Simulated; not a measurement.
The same redistribution along the group Al, Ga, In.

Gas-phase electronic energies from the program, PBE0-D4/def2-TZVP geometries. CCSD(T)/CBS adds triple-zeta CCSD(T) − MP2 to the extrapolated MP2 energy (def2 sets, frozen cores). This one scheme is used for every species. DFT in def2-TZVPP. B3LYP here is the variant with VWN-RPA as its local correlation; programs differ in this. def2 core potentials past Kr. For Ga, In outer-core shells are correlated without core-valence functions, which leaves a few kJ/mol of doubt a bond. Scalar relativity is left out up to krypton. One conformer a species, not always the lowest.

```tsv
reaction	CCSD/CBS(def2) (kJ/mol)	ωB97M-V (kJ/mol)	revPBE-D4 (kJ/mol)	B3LYP-D4 (kJ/mol)
`C[O][AlH2]` + `CO[Si](N)(F)F` → `C[O][AlH][O]C` + `N[SiH](F)F`	-17	-15	-17	-19
`C[O][GaH2]` + `CO[Si](N)(F)F` → `C[O][GaH][O]C` + `N[SiH](F)F`	60	65	56	61
`C[O][InH2]` + `CO[Si](N)(F)F` → `C[O][InH][O]C` + `N[SiH](F)F`	93	101	89	97
```

Give the CCSD(T)/CBS values in the same order. (An estimate is asked.)

Computed: -18, 58, 89 kJ/mol.

Largest T1 diagnostic: 0.017, for `C[O][InH2]`.

Wall-clock times of runs on species here (7 to 12 atoms): revPBE-D4/def2-TZVPP single point (8 runs), 0.65 to 3.3 s each; PBE0-D4/def2-TZVP vibrational analysis (8 runs), 27 s to 3.9 min each. They ran on 2 to 4 threads of various AMD EPYC and Arm Neoverse processors (where recorded). Some hosts were shared, and the program was a development build.
